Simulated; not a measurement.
System: ReO$_{2}$ (charge 0, quartet). The spin state was set by rule; other spins were not relaxed. 
Structure (B3LYP-D3(BJ)/def2-TZVP minimum search):
```
Re
O 1 1.7157
O 1 1.7157 2 132.62
```
Charge 0, spin multiplicity 4.

Quantity: vertical ionisation energy (to the triplet state of charge +1; each state is the SCF solution reached for its spin; the UHF <S^2> is 2.27 for the triplet (pure: 2.00) and 3.91 for the quartet (pure: 3.75); for the triplet the Hartree-Fock reference is unstable and T1 is 0.072; for the quartet the Hartree-Fock reference is unstable and T1 is 0.044), in eV. Open shells are spin-unrestricted. No spin-orbit coupling. In def2 rows, elements after Kr have scalar-relativistic effective core potentials. 

```
level             program  vertical ionisation energy (eV)
----------------  -------  -------------------------------
SVWN5/def2-TZVPD  unnamed                                ?
PBE/def2-TZVPD    unnamed                             9.53
BHLYP/def2-TZVPD  unnamed                            10.09
```

### Question
Complete the blanks.

### Answer

- SVWN5/def2-TZVPD, vertical ionisation energy (eV): 9.74
